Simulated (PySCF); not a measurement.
C4H4F2O2, SMILES C=C1OC(C(F)F)O1. Atoms are numbered in the order given.

```xyz
12

C      2.9620    -0.3945     0.0000
C      1.6935    -0.0094     0.0000
O      0.8067     0.2651    -1.0189
C     -0.1398     0.5661     0.0000
C     -1.3354    -0.3723     0.0000
F     -2.0802    -0.1149    -1.0995
F     -2.0802    -0.1149     1.0995
O      0.8067     0.2651     1.0189
H      3.4773    -0.5507     0.9464
H      3.4773    -0.5507    -0.9464
H     -0.4737     1.6195     0.0000
H     -1.0273    -1.4318     0.0000
```
Charge 0, spin multiplicity 1.

Geometry optimised at B3LYP-D3(BJ)/def2-SVP. The structure was generated by enumeration, and PubChem lists no compound with its InChIKey, so it may never have been made. The values are those of a single conformer.

Two levels are set side by side: PBE/pcSseg-1 (PySCF) and PBE0/pcSseg-1 (PySCF). GIAO shifts against CFCl3 (¹⁹F), H2O (¹⁷O), TMS (¹H), TMS (¹³C) at the same level; non-relativistic, no solvent, atoms listed together averaged. Differences are taken from unrounded values.

```json
[
 {"quantity": "δ(¹³C) of C1 (ppm)", "PBE0": "62.8"},
 {"quantity": "δ(¹³C) of C2 (ppm)", "PBE0": "177.6"},
 {"quantity": "δ(¹⁷O) of O3, O8 (ppm)", "PBE0": "170.7"},
 {"quantity": "δ(¹³C) of C4 (ppm)", "PBE0": "106.0"},
 {"quantity": "δ(¹³C) of C5 (ppm)", "PBE0": "119.2"},
 {"quantity": "δ(¹⁹F) of F6, F7 (ppm)", "PBE0": "-154.5"},
 {"quantity": "δ(¹H) of H9, H10 (ppm)", "PBE0": "4.03"},
 {"quantity": "δ(¹H) of H11 (ppm)", "PBE0": "5.88"},
 {"quantity": "δ(¹H) of H12 (ppm)", "PBE0": "6.00"}
]
```

**Question.** What does PBE give, and how far is it from PBE0? (Estimate from the structure and the level; the computed values follow.)

**Answer.** 
| quantity | PBE | PBE minus PBE0 |
|---|---|---|
| δ(¹³C) of C1 (ppm) | 58.2 | -4.6 |
| δ(¹³C) of C2 (ppm) | 176.7 | -0.9 |
| δ(¹⁷O) of O3, O8 (ppm) | 184.8 | 14.1 |
| δ(¹³C) of C4 (ppm) | 109.2 | 3.1 |
| δ(¹³C) of C5 (ppm) | 124.0 | 4.8 |
| δ(¹⁹F) of F6, F7 (ppm) | -169.2 | -14.7 |
| δ(¹H) of H9, H10 (ppm) | 3.80 | -0.23 |
| δ(¹H) of H11 (ppm) | 5.91 | 0.03 |
| δ(¹H) of H12 (ppm) | 6.13 | 0.14 |

Rough cost on one machine, each run with all the roots and properties that it gave: PBE0 against PBE within a factor of 2.
